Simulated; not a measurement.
Reactions of C2H5F2InO (`CC[O][In]([F])[F]`).

Gas-phase electronic energies from the program, PBE0-D4/def2-TZVP geometries. CBS: MP2 limit from def2 TZ/QZ plus the TZ coupled-cluster correction, frozen cores. This one scheme is used for every species. DFT in def2-TZVPP. Triplets are unrestricted, without spin–orbit coupling. def2 core potentials past Kr. For Br, In, Se, Sn outer-core shells are correlated without core-valence functions, which leaves a few kJ/mol of doubt a bond. Scalar relativity is left out up to krypton. Each species was taken in one conformer, which may not be the lowest.

```json
{"reaction": "`CC[O][In]([F])[F]` + `BN` → `BNCC` + `[OH][In]([F])[F]`", "LDA (SPW92) (eV)": "-0.20", "ωB97M-V (eV)": "-0.21", "CCSD/CBS(def2) (eV)": "-0.22", "B97M-V (eV)": "-0.16", "CCSD(T)/CBS(def2) (eV)": "-0.21"}
{"reaction": "`CC[O][In]([F])[F]` + `N=C=O` → `O=C=[N][In]([F])[F]` + ethanol", "LDA (SPW92) (eV)": "-0.13", "ωB97M-V (eV)": "-0.30", "CCSD/CBS(def2) (eV)": "-0.32", "B97M-V (eV)": "-0.22", "CCSD(T)/CBS(def2) (eV)": "-0.28"}
{"reaction": "`CC[O][In]([F])[F]` + HCl → `[F][In]([F])[Cl]` + ethanol", "LDA (SPW92) (eV)": "-0.78", "ωB97M-V (eV)": "-0.91", "CCSD/CBS(def2) (eV)": "-0.86", "B97M-V (eV)": "-0.88", "CCSD(T)/CBS(def2) (eV)": "-0.81"}
{"reaction": "`CC[O][In]([F])[F]` → `C[O][In]([F])[F]` + `[CH2]` (triplet)", "LDA (SPW92) (eV)": "5.54", "ωB97M-V (eV)": "4.74", "CCSD/CBS(def2) (eV)": "4.61", "B97M-V (eV)": "4.74", "CCSD(T)/CBS(def2) (eV)": "4.73"}
{"reaction": "`CC[O][In]([F])[F]` + `C[SeH]` → `C[Se][In]([F])[F]` + ethanol", "LDA (SPW92) (eV)": "-1.01", "ωB97M-V (eV)": "-1.00", "CCSD/CBS(def2) (eV)": "-1.00", "B97M-V (eV)": "-0.90", "CCSD(T)/CBS(def2) (eV)": "-0.97"}
{"reaction": "`CC[O][In]([F])[F]` + H₂ → `C[O][In]([F])[F]` + CH₄", "LDA (SPW92) (eV)": "-0.39", "ωB97M-V (eV)": "-0.51", "CCSD/CBS(def2) (eV)": "-0.53", "B97M-V (eV)": "-0.55", "CCSD(T)/CBS(def2) (eV)": "-0.48"}
{"reaction": "`CC[O][In]([F])[F]` + `[SiH3]SS` → `CCSS[SiH3]` + `[OH][In]([F])[F]`", "LDA (SPW92) (eV)": "-0.53", "ωB97M-V (eV)": "-0.56", "CCSD/CBS(def2) (eV)": "-0.55", "B97M-V (eV)": "-0.52", "CCSD(T)/CBS(def2) (eV)": "-0.57"}
{"reaction": "`CC[O][In]([F])[F]` + `[OH][SnH2][Br]` → `C[O][SnH2][Br]` + `C[O][In]([F])[F]`", "LDA (SPW92) (eV)": "0.85", "ωB97M-V (eV)": "0.78", "CCSD/CBS(def2) (eV)": "0.79", "B97M-V (eV)": "0.78", "CCSD(T)/CBS(def2) (eV)": "0.80"}
{"reaction": "`CC[O][In]([F])[F]` + NH₃ → `[NH2][In]([F])[F]` + ethanol", "LDA (SPW92) (eV)": "0.05", "ωB97M-V (eV)": "0.05", "CCSD/CBS(def2) (eV)": "0.07", "B97M-V (eV)": "0.16", "CCSD(T)/CBS(def2) (eV)": "0.10"}
{"reaction": "`CC[O][In]([F])[F]` → `[OH][In]([F])[F]` + ethylene", "LDA (SPW92) (eV)": "1.16", "ωB97M-V (eV)": "0.70", "CCSD/CBS(def2) (eV)": "0.64", "B97M-V (eV)": "0.74", "CCSD(T)/CBS(def2) (eV)": "0.66"}
```

Largest T1 diagnostic: 0.018, for `N=C=O`.

Wall-clock times of runs on species here (2 to 13 atoms): PBE0-D4/def2-TZVPP single point (22 runs), 0.05 to 12 s each; B97M-V/def2-TZVPP single point (22 runs), 0.15 to 25 s each; wB97M-V/def2-TZVPP single point (22 runs), 0.15 to 30 s each; PBE0-D4/def2-TZVP relaxation (22 runs), 0.15 s to 1.8 min each; CCSD(T)/def2-TZVPP single point (22 runs), 0.1 s to 9.4 min each; PBE0-D4/def2-TZVP vibrational analysis (22 runs), 0.15 s to 9.5 min each. They ran on 2 to 4 threads of various AMD EPYC, Arm Neoverse and Intel Xeon processors (where recorded). Some hosts were shared, so the times are rough. The program was a development build.
